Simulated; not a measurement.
**Ligand exchange: Si(CH3)(NH2)3 + BH(CH3)(SiH3) → Si(CH3)(NH2)2(SiH3) + BH(CH3)(NH2)**

Species: Si(CH3)(NH2)3, singlet; BH(CH3)(SiH3), singlet; Si(CH3)(NH2)2(SiH3), singlet; BH(CH3)(NH2), singlet. The partners trade NH2 for SiH3: Si–NH2 and B–SiH3 bonds give way to Si–SiH3 and B–NH2.

Shapes, held fixed at every level: PBE0-D4/def2-TZVP. Flexible molecules stand in one conformer, not always the lowest. Programs: an electronic-structure code. Electronic energies: no zero-point or thermal term.

```json
{"level": "r2SCAN-D4/def2-TZVPP", "kind": "meta-GGA", "ΔE (kJ/mol)": "-89.4", "less CCSD(T)/CBS estimate": "-5.5"}
{"level": "PBE0-D4/def2-TZVPP", "kind": "global hybrid", "ΔE (kJ/mol)": "-94.2", "less CCSD(T)/CBS estimate": "-10.3"}
{"level": "wB97M-V/def2-TZVPP", "kind": "range-separated hybrid", "ΔE (kJ/mol)": "-84.7", "less CCSD(T)/CBS estimate": "-0.8"}
{"level": "wB97X-V/def2-TZVPP", "kind": "range-separated hybrid", "ΔE (kJ/mol)": "-85.4", "less CCSD(T)/CBS estimate": "-1.5"}
{"level": "B2PLYP/def2-TZVPP", "kind": "double hybrid", "ΔE (kJ/mol)": "-87.6", "less CCSD(T)/CBS estimate": "-3.7"}
{"level": "CCSD(T)/def2-TZVPP", "kind": "coupled cluster or CI", "ΔE (kJ/mol)": "-85.1", "less CCSD(T)/CBS estimate": "-1.2"}
{"level": "CCSD/def2-TZVPP", "kind": "coupled cluster or CI", "ΔE (kJ/mol)": "-82.1", "less CCSD(T)/CBS estimate": "+1.8"}
{"level": "CCSD(T)/CBS estimate", "kind": "coupled cluster or CI", "ΔE (kJ/mol)": "-83.9", "less CCSD(T)/CBS estimate": "0.0"}
```

The highest level, CCSD(T)/CBS estimate, gives ΔE = -83.9 kJ/mol; the levels span -94.2 to -82.1. The column of differences is taken from that level and isn't an error. No measured value is set beside it here. The CBS estimate extrapolates MP2 from def2-TZVPP and def2-QZVPP and adds CCSD(T) − MP2 in the triple-zeta set, cores frozen.

Run times: 27 of the runs behind this (inputs of 9 to 15 atoms) needed 1.8 s to 2.9 min of wall time each (median 5.5 s), on 2 to 4 threads of AMD EPYC 7R13 or Intel Xeon at 2.8 GHz (where recorded), plus one NVIDIA H100 GPU for 6 of the runs. Some hosts and some GPUs were shared with other jobs. The program was a development build.
